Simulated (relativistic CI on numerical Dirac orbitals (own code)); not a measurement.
# Mt X: computed level list

Calculated at this level of theory: Dirac-Coulomb-Breit CI, KLI orbitals optimised for each configuration, a model potential for QED, unscaled Slater integrals (own radial code, finite nucleus).

Configuration list (outside the closed core [Xe] 4f14 5d10): 5f¹⁴6s²6p⁶, 5f¹⁴6s²6p⁵6d, 5f¹³6s²6p⁶6d, 5f¹⁴6s²6p⁵6f, 5f¹³6s²6p⁶7s, 5f¹⁴6s²6p⁵7s, 5f¹⁴6s6p⁶6d, 5f¹³6s²6p⁶5g, 5f¹⁴6s²6p⁵6g, 5f¹³6s²6p⁶7p, 5f¹⁴6s²6p⁵7p, 5f¹⁴6s6p⁶6f, 5f¹³6s²6p⁶6f, 5f¹³6s²6p⁶7d, 5f¹⁴6s²6p⁵7d, 5f¹³6s²6p⁶8s, 5f¹⁴6s²6p⁵8s, 5f¹⁴6s6p⁶6g, 5f¹⁴6p⁶6d², 5f¹⁴6p⁵6d³, 5f¹³6p⁶6d³, 5f¹⁴6p⁵6d²6f, 5f¹³6p⁶6d²7s, 5f¹⁴6p⁵6d²7s. Double excitations out of closed p, d and f shells are left out; levels of such configurations are missing from the list, as are those of other unlisted configurations, and high levels can miss mixing partners. Some configurations lack a partner that the ground configuration has and come out too high, among them 5f¹³6s²6p⁶5g, 5f¹⁴6s²6p⁵6g, 5f¹³6s²6p⁶7p, 5f¹⁴6s²6p⁵7p, 5f¹³6s²6p⁶6f.

```
No.  Configuration  Term  J  E (cm⁻¹)    %   Next component (%)  Lifetime (s)
  1     5f¹⁴6s²6p⁶    ¹S  0         0  100                                   
  2   5f¹⁴6s²6p⁵6d   ³P°  0    336642  100                                   
  3   5f¹⁴6s²6p⁵6d   ³P°  1    347233   77               22 ³D°      1.96e-08
  4   5f¹⁴6s²6p⁵6d   ³F°  3    357577   57               33 ¹F°      3.60e-01
  5   5f¹⁴6s²6p⁵6d   ³D°  2    360731   56               18 ³P°      3.09e-02
  6   5f¹⁴6s²6p⁵6d   ³F°  4    377216   99   1 5f¹³6s²6p⁶6d ³F°      1.15e-02
  7   5f¹⁴6s²6p⁵6d   ¹D°  2    383816   53               36 ³P°      1.85e-03
  8   5f¹⁴6s²6p⁵6d   ³D°  3    398069   67               32 ¹F°      1.69e-03
  9   5f¹⁴6s²6p⁵6d   ¹P°  1    426704   48               29 ³D°      1.38e-11
 10   5f¹³6s²6p⁶6d   ³P°  2    439325   73               20 ³D°      5.65e-03
 11   5f¹³6s²6p⁶6d   ³H°  5    446726   52               41 ¹H°      1.37e-02
 12   5f¹³6s²6p⁶6d   ³D°  3    453314   43               41 ³F°      4.18e-03
 13   5f¹³6s²6p⁶6d   ³G°  4    456394   43               27 ³F°      6.98e-03
 14   5f¹³6s²6p⁶6d   ³H°  6    474862  100                           2.77e-03
 15   5f¹³6s²6p⁶6d   ³P°  1    475873   69               28 ³D°      1.41e-10
 16   5f¹³6s²6p⁶6d   ¹D°  2    476811   37               22 ³D°      3.99e-04
 17   5f¹³6s²6p⁶6d   ³H°  4    483046   62               37 ³F°      1.10e-03
 18   5f¹⁴6s²6p⁵7s   ³P°  2    483964   82  12 5f¹³6s²6p⁶6d ¹D°      7.03e-05
 19   5f¹³6s²6p⁶6d   ³D°  3    485303   47               34 ¹F°      1.40e-03
 20   5f¹³6s²6p⁶6d   ³G°  5    487306   83               17 ¹H°      2.10e-03
 21   5f¹³6s²6p⁶6d   ¹G°  4    487365   46               27 ³F°      2.20e-03
 22   5f¹⁴6s²6p⁵7s   ¹P°  1    488203   57               30 ³P°      5.66e-11
 23   5f¹³6s²6p⁶6d   ³F°  2    489626   49               40 ¹D°      5.30e-04
 24   5f¹³6s²6p⁶6d   ³G°  3    497604   61               36 ¹F°      9.39e-04
 25   5f¹³6s²6p⁶6d   ³P°  0    504860  100                           8.17e-04
 26   5f¹³6s²6p⁶6d   ³D°  1    512776   67               22 ³P°      2.64e-11
 27   5f¹³6s²6p⁶6d   ³H°  5    516868   47               43 ¹H°      6.67e-04
 28   5f¹³6s²6p⁶6d   ³D°  2    519657   50               36 ³F°      5.06e-04
 29   5f¹³6s²6p⁶6d   ¹P°  1    519955   66   8 5f¹⁴6s²6p⁵6d ³D°      4.50e-12
 30   5f¹³6s²6p⁶6d   ³F°  3    524460   46               25 ³G°      5.50e-04
 31   5f¹³6s²6p⁶6d   ³G°  4    526462   54               32 ¹G°      6.78e-04
 32   5f¹³6s²6p⁶7s   ³F°  4    582862  100                           5.69e-05
 33   5f¹³6s²6p⁶7s   ¹F°  3    584148   54               46 ³F°      5.84e-05
 34   5f¹⁴6s²6p⁵7p    ³P  1    584351   48                36 ³S      4.05e-11
 35   5f¹⁴6s²6p⁵7p    ³D  2    586556   50                34 ¹D      4.34e-11
 36   5f¹³6s²6p⁶7s   ³F°  2    621751   99                           4.71e-05
 37   5f¹³6s²6p⁶7s   ³F°  3    622830   54               46 ¹F°      3.52e-05
 38   5f¹⁴6s²6p⁵6d   ³F°  2    666517   72               22 ¹D°      6.02e-07
 39   5f¹⁴6s²6p⁵7p    ³D  3    666554   96    3 5f¹³6s²6p⁶7p ³D      2.41e-11
 40   5f¹⁴6s²6p⁵7p    ¹P  1    667920   57                33 ³S      2.46e-11
 41   5f¹⁴6s²6p⁵7p    ³P  2    674726   67                32 ¹D      2.53e-11
 42   5f¹⁴6s²6p⁵7p    ¹S  0    683399   63                35 ³P      2.93e-11
 43   5f¹³6s²6p⁶7p    ³G  4    686481   43                34 ¹G      3.90e-11
 44   5f¹³6s²6p⁶7p    ³D  3    686731   56                26 ³F      3.89e-11
 45   5f¹⁴6s²6p⁵6d   ³P°  2    697743   44               38 ³D°      1.43e-07
```

Energies count from the lowest computed level; ° marks odd parity; lifetimes are radiative, by E1, M1, E2, M2, E3 decay to levels of this space only; some are left blank where a channel outside the calculation adds to the decay or the decay crosses a small, uncertain gap.

The mean weight of the leading LS term, summed over parents, in these 45 levels is 64 %, and that of the leading jj configuration (from the same eigenvectors) 92 %, so jj coupling describes them better and the LS labels are nominal.

At this charge transitions that keep the count of f electrons are usually good to a few per cent. Levels and lines within the n = 5 or 6 shells can be off by up to 10 % or somewhat more, and those that change n by about 2 %, since core polarisation is missing. Levels that differ in their count of f electrons can be misplaced by several ten thousand cm⁻¹, since the correlation energy of f electrons is missing or only estimated; rates across such gaps can be off by orders of magnitude.

LS names give the leading component of a level, which can be under half, so a name can repeat, a term be missing and a line seem to break the LS rules.

The run behind this took 3.4 s of wall time on one thread of Arm Neoverse V2. The host was shared with other jobs, which can slow a run.
